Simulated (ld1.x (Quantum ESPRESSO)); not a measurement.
**Mn: RRKJ pseudisation with PBE, fully relativistic reference atom.**

* Element: manganese (Mn)
* Generator: ld1.x (Quantum ESPRESSO) 7.5
* Type: norm-conserving RRKJ (Kleinman–Bylander form)
* Functional: PBE
* Relativity: fully relativistic
* Frozen core: [Ar]
* Valence charge: 7
* Reference configuration: 3d5 4s2 4p0
* Partial waves: 4s (bound): rc 2.55 bohr; 4p (bound, empty): rc 2.95 bohr; 3d (bound): rc 1.90 bohr; 4f channel at -0.15 Ry: rc 2.90 bohr
* Local potential: all-electron potential smoothed inside 1.70 bohr (lloc = -1)
* Core correction: a·sin(br)/r model core, default radius (core density twice the valence density)
* rho0: 0.01

Open shells are filled in proportion to 2j + 1 (rel_dist='average').

(1) Estimate the cutoffs (Ry, on a coarse ladder) from which the occupation-weighted sum of valence levels, in a spherical-Bessel basis at the reference potential, stays within 10 and 1 mRy of its value at 400 Ry.

(2) What does a ghost test show?

(3) Which valence shell sets the plane-wave cutoff?

Results:

(1) 50 Ry and 70 Ry.

(2) Ghost state, extra bound levels that the all-electron valence spectrum of the same l lacks: s at -7.9 eV. A true bound ghost makes a file unfit for plane-wave use.

(3) 3d: its level needs 50 Ry to come within 1 mRy, against 25 Ry for 4s.

No test is counted, since the test run did not reproduce the reference configuration.

Cost: the calculation behind this needed 4.3 s (wall time) on one thread (processor not recorded).
